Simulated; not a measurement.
A nudged elastic band was laid between two geometries of C$_{2}$H$_{6}$FNOSi (12 atoms, charge 0, multiplicity 1).

Theory: RKS CAM-B3LYP-D4/def2-SVP.

| Item | Value |
| --- | --- |
| movable images | 7 |
| climbing image | yes |
| spring | 5.0 eV/Å² |
| optimiser | quadratic models (default) |
| start path | IDPP |
| force threshold | 0.03 eV/Å |
| iteration limit | 44 |
| end points | relaxed |

Image 0:

```xyz
12
Properties=species:S:1:pos:R:3
C 0.885 -1.448 1.262
O 0.373 -0.957 0.033
C -0.101 0.300 0.029
N -0.096 1.020 1.069
Si -0.740 0.788 -1.682
F -1.263 2.315 -1.483
H 1.220 -2.474 1.070
H 0.108 -1.435 2.041
H 1.723 -0.827 1.611
H -0.495 1.940 0.871
H -1.882 -0.059 -2.097
H 0.345 0.781 -2.689
```

Image 8:

```xyz
12
Properties=species:S:1:pos:R:3
C 0.818 -1.304 1.243
O 0.310 -0.829 0.016
C -0.170 0.440 -0.043
N -0.230 1.295 0.884
Si -0.779 0.814 -1.794
F -1.373 2.316 -1.838
H 1.148 -2.335 1.071
H 0.043 -1.301 2.028
H 1.677 -0.703 1.584
H 0.135 0.963 1.782
H -1.859 -0.135 -2.157
H 0.357 0.725 -2.743
```

Problem. What changes between the two ends?

Solution. No bond is made or broken. The dihedral Si5–C3–N4–H10 changes from 0 to -180° by way of a nearly straight angle C3–N4–H10 (up to 179°), not by a turn about the bond.

Problem. What energy profile does the band end with?

Solution. It converged. The highest image is number 4 of 0 to 8, 1.00 eV above the first end and 0.79 eV above the last; the last end lies 0.21 eV above the first. A vibrational analysis at the climbing image gives one clearly imaginary mode, 979i cm⁻¹: a first-order saddle point.

```csv
image,path coordinate (Å),energy (eV),angle C3–N4–H10 (°)
0,0.00,0.00,111
1,0.32,0.03,113
2,0.63,0.18,123
3,0.95,0.61,146
4,1.27,1.00,179
5,1.52,0.76,151
6,1.77,0.42,130
7,2.02,0.26,119
8,2.27,0.21,114
```

Problem. What is the geometry of the highest image?

Solution. 
```xyz
12
Properties=species:S:1:pos:R:3
C 0.738 -1.403 1.276
O 0.317 -0.924 0.017
C -0.126 0.372 -0.033
N -0.186 1.141 0.925
Si -0.631 0.765 -1.823
F -1.133 2.306 -1.843
H 1.053 -2.443 1.132
H -0.081 -1.358 2.012
H 1.578 -0.808 1.666
H -0.219 1.751 1.710
H -1.758 -0.096 -2.261
H 0.526 0.641 -2.745
```

Problem. What are the harmonic wavenumbers there?

Solution. 979i, 43, 119, 130, 156, 266, 333, 426, 461, 533, 704, 747, 810, 873, 920, 978, 1035, 1178, 1187, 1212, 1455, 1462, 1486, 1869, 2271, 2278, 3047, 3126, 3183, 3935 cm⁻¹.

Run time: 5.7 min on 2 threads of Arm Neoverse V2, with other jobs on the host, peak memory 0.34 GiB.
